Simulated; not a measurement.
Question: All-electron atom: the lawrencium ion Lr4+ in [Xe] 4f14 5d10 5f13 6s1 6p6 6f1 (not the ground configuration). Method: Dirac Kohn-Sham, BLYP, spin-unpolarised, spherical densities, finite nucleus; open shells are shared between the two j in proportion to 2j + 1; Fermi nuclear charge, rms radius 5.95 fm (estimated from 0.836 A^(1/3) + 0.57 fm); computed with a radial shooting solver on a logarithmic mesh with Libxc functionals. Some entries of the table are withheld. Estimate them.

orbital      occ.  eigenvalue (eV)  <1/r> (bohr^-1)
1s1/2           2        -153317.6            152.6
2s1/2           2        -29995.53            39.72
2p1/2           2        -29099.27              (1)
2p3/2           4        -22267.62              (2)
3s1/2           2        -7872.644            14.21
3p1/2           2        -7448.561            14.16
3p3/2           4        -5828.805            10.47
3d3/2           4        -5162.348            10.38
3d5/2           6        -4858.746            9.735
4s1/2           2        -2170.418            6.092
4p1/2           2              (3)            5.993
4p3/2           4              (4)            4.732
4d3/2           4        -1208.911            4.562
4d5/2           6        -1131.288            4.334
4f5/2           6        -715.5478            4.103
4f7/2           8        -693.6074            4.018
5s1/2           2        -548.7111              (5)
5p1/2           2              (6)            2.673
5p3/2           4              (7)            2.186
5d3/2           4        -221.3242            1.970
5d5/2           6        -203.8868            1.877
6s1/2           1        -120.8115            1.184
6p1/2           2         -93.8617            1.072
6p3/2           4         -72.9052           0.8755
5f5/2     5.57143         -65.0788              (8)
5f7/2     7.42857         -62.2100              (9)
6d3/2           0         -42.1316             (10)
6d5/2           0         -40.2632             (11)
7s1/2           0         -39.4186           0.5073
6f5/2    0.428571         -18.7774           0.3512
6f7/2    0.571429         -18.6245           0.3480

Answer: 
(1) 2p1/2 <1/r> (bohr^-1): 39.88
(2) 2p3/2 <1/r> (bohr^-1): 26.01
(3) 4p1/2 eigenvalue (eV): -1969.903
(4) 4p3/2 eigenvalue (eV): -1524.388
(5) 5s1/2 <1/r> (bohr^-1): 2.782
(6) 5p1/2 eigenvalue (eV): -463.9522
(7) 5p3/2 eigenvalue (eV): -345.3196
(8) 5f5/2 <1/r> (bohr^-1): 1.418
(9) 5f7/2 <1/r> (bohr^-1): 1.380
(10) 6d3/2 <1/r> (bohr^-1): 0.6627
(11) 6d5/2 <1/r> (bohr^-1): 0.6327

Cost: the run behind this needed 0.22 s (wall time) on one thread of Arm Neoverse V2. The host was shared with other jobs.
